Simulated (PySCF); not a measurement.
H₂Al₂Br₄, singlet, at a GFN2-xTB geometry (such geometries of metal compounds can be far from the true shape); DF-HF/STO-3G run with PySCF.

Input for PySCF:
```python
from pyscf import gto, scf

mol = gto.M(
    atom='''
Al    1.338832   -0.003249    0.005121
Al   -1.338832    0.003249   -0.005121
H     0.002894    1.187589   -0.003176
Br    2.184071    0.000194    2.062683
Br    2.199759   -0.010831   -2.045915
H    -0.002894   -1.187589    0.003176
Br   -2.199759    0.010831    2.045915
Br   -2.184071   -0.000194   -2.062683
''',
    basis='sto-3g',
    charge=0,
    spin=0,
    verbose=4,
)

mf = scf.RHF(mol)
mf = mf.density_fit(auxbasis='def2-universal-jkfit')
mf.kernel()
```

Predict the main parts of the log of this PySCF run.


```
PySCF version 2.14.0

[INPUT] verbose = 4
[INPUT] num. atoms = 8
[INPUT] num. electrons = 168
[INPUT] charge = 0
[INPUT] spin (= nelec alpha-beta = 2S) = 0
[INPUT] symmetry False subgroup None
[INPUT] Mole.unit = angstrom
[INPUT] Symbol           X                Y                Z      unit          X                Y                Z       unit  Magmom
[INPUT]  1 Al     1.338832000000  -0.003249000000   0.005121000000 AA    2.530025806804  -0.006139720179   0.009677287484 Bohr   0.0
[INPUT]  2 Al    -1.338832000000   0.003249000000  -0.005121000000 AA   -2.530025806804   0.006139720179  -0.009677287484 Bohr   0.0
[INPUT]  3 H      0.002894000000   1.187589000000  -0.003176000000 AA    0.005468867404   2.244217958546  -0.006001770172 Bohr   0.0
[INPUT]  4 Br     2.184071000000   0.000194000000   2.062683000000 AA    4.127296026605   0.000366606868   3.897905951796 Bohr   0.0
[INPUT]  5 Br     2.199759000000  -0.010831000000  -2.045915000000 AA    4.156942050047  -0.020467623655  -3.866219024140 Bohr   0.0
[INPUT]  6 H     -0.002894000000  -1.187589000000   0.003176000000 AA   -0.005468867404  -2.244217958546   0.006001770172 Bohr   0.0
[INPUT]  7 Br    -2.199759000000   0.010831000000   2.045915000000 AA   -4.156942050047   0.020467623655   3.866219024140 Bohr   0.0
[INPUT]  8 Br    -2.184071000000  -0.000194000000  -2.062683000000 AA   -4.127296026605  -0.000366606868  -3.897905951796 Bohr   0.0

nuclear repulsion = 1590.67724045097
number of shells = 44
number of NR pGTOs = 276
number of NR cGTOs = 92
basis = sto-3g
ecp = {}

******** <class 'pyscf.df.df_jk.DFRHF'> ********
method = DFRHF
initial guess = minao
damping factor = 0
level_shift factor = 0
DIIS = <class 'pyscf.scf.diis.CDIIS'>
diis_start_cycle = 1
diis_space = 8
diis_damp = 0
SCF conv_tol = 1e-09
SCF conv_tol_grad = None
SCF max_cycles = 50
direct_scf = False
Set gradient conv threshold to 3.16228e-05
Initial guess from minao.
******** <class 'pyscf.df.df.DF'> ********
auxbasis = def2-universal-jkfit
init E= -10642.9101693821
  HOMO = -0.692903924486517  LUMO = -0.366154324042034  gap/eV = 8.89131
cycle= 1 E= -10658.0020511162  delta_E= -15.1  |g|= 0.543  |ddm|= 3.12
  HOMO = -0.306719945049826  LUMO = 0.105248838010827  gap/eV = 11.21024
cycle= 2 E= -10658.1578659557  delta_E= -0.156  |g|= 0.124  |ddm|=  1.5
  HOMO = -0.317601847352335  LUMO = 0.187936872360935  gap/eV = 13.75641
cycle= 3 E= -10658.1645471801  delta_E= -0.00668  |g|= 0.0221  |ddm|= 0.254
  HOMO = -0.319381866175788  LUMO = 0.191185264249074  gap/eV = 13.89324
cycle= 4 E= -10658.1649269258  delta_E= -0.00038  |g|= 0.00304  |ddm|= 0.0664
  HOMO = -0.319610684583532  LUMO = 0.1909982408227  gap/eV = 13.89438
cycle= 5 E= -10658.1649359637  delta_E= -9.04e-06  |g|= 0.000428  |ddm|= 0.0114
  HOMO = -0.319620375802427  LUMO = 0.19106618120708  gap/eV = 13.89649
cycle= 6 E= -10658.1649361456  delta_E= -1.82e-07  |g|= 4.39e-05  |ddm|= 0.00167
  HOMO = -0.319622810496912  LUMO = 0.191057750979478  gap/eV = 13.89633
cycle= 7 E= -10658.1649361475  delta_E= -1.93e-09  |g|= 5.95e-06  |ddm|= 0.000168
  HOMO = -0.319623253771229  LUMO = 0.19105777891091  gap/eV = 13.89634
cycle= 8 E= -10658.1649361475  delta_E= -1.09e-11  |g|= 9.46e-07  |ddm|= 2.5e-05
  HOMO = -0.319623249970806  LUMO = 0.191057784501591  gap/eV = 13.89634
Extra cycle  E= -10658.1649361475  delta_E= -1.09e-11  |g|= 3.77e-07  |ddm|= 3.22e-06
converged SCF energy = -10658.1649361475
```
